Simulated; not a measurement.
NiH2(SeMe2)2 (C4H14NiSe2). The state is a singlet with charge 0. Geometry PBE-D4/def2-SVP.

```xyz
21

Ni    0.682   -0.988    0.170
H     1.811   -1.980    0.001
H     1.154   -2.310    0.734
Se   -1.310   -0.755    1.120
C    -1.644    1.127    1.648
C    -1.211   -1.420    2.983
H    -0.770    1.527    2.196
H    -2.557    1.188    2.272
H    -1.793    1.703    0.715
H    -0.392   -0.907    3.523
H    -2.179   -1.262    3.497
H    -0.984   -2.499    2.912
Se    1.351    0.697   -1.111
C    -0.167    1.505   -2.099
C     2.213   -0.043   -2.733
H    -0.773    0.712   -2.576
H     0.214    2.216   -2.858
H    -0.783    2.049   -1.358
H     1.524   -0.747   -3.237
H     2.506    0.778   -3.416
H     3.107   -0.591   -2.383
```

In the singlet, H2 and H3 lie 1.04 Å apart (atoms count from 1), so these atoms are partly bonded to each other.

(1) Estimate the orbital energies around the gap (eV) with PBE-D4/def2-TZVP, r2SCAN-D4/def2-TZVP, r2SCANh-D4/def2-TZVP, PBE0-D4/def2-SVP, PBE0-D4/def2-TZVP.

## Answers

(1) 
```csv
orbital,PBE-D4/def2-TZVP,r2SCAN-D4/def2-TZVP,r2SCANh-D4/def2-TZVP,PBE0-D4/def2-SVP,PBE0-D4/def2-TZVP
HOMO−9,-8.43,-8.74,-9.21,-9.74,-9.71
HOMO−8,-8.30,-8.60,-9.05,-9.53,-9.54
HOMO−7,-8.13,-8.41,-8.85,-9.33,-9.34
HOMO−6,-6.25,-6.49,-6.94,-7.37,-7.47
HOMO−5,-6.18,-6.37,-6.80,-7.18,-7.33
HOMO−4,-4.62,-4.71,-5.07,-5.31,-5.63
HOMO−3,-4.27,-4.33,-4.78,-5.08,-5.48
HOMO−2,-3.99,-4.04,-4.67,-5.07,-5.45
HOMO−1,-3.86,-3.90,-4.50,-4.91,-5.30
HOMO,-3.65,-3.64,-4.22,-4.59,-5.08
LUMO,-0.71,-0.47,-0.16,0.44,0.16
LUMO+1,-0.68,-0.45,-0.11,0.53,0.20
LUMO+2,-0.64,-0.34,-0.03,0.73,0.29
LUMO+3,0.15,0.54,0.87,1.23,0.95
LUMO+4,0.23,0.70,1.03,1.59,1.19
LUMO+5,0.35,0.78,1.06,1.76,1.34
```

Wall-clock times with 21 atoms in the input: PBE0-D4/def2-SVP single point, 5.5 s; PBE-D4/def2-TZVP single point, 6.5 s; r2SCAN-D4/def2-TZVP single point, 8.5 s; r2SCANh-D4/def2-TZVP single point, 15 s; PBE0-D4/def2-TZVP single point, 18 s. They ran on 4 threads of Intel Xeon Platinum 8488C. Launch command: `dft run in.yaml --threads 4 --pin off --events-out ev --progress --plain --max-ram 8704MiB`. Each time covers all that its run computed. The hosts were shared, so the times are rough. The program was a development build.
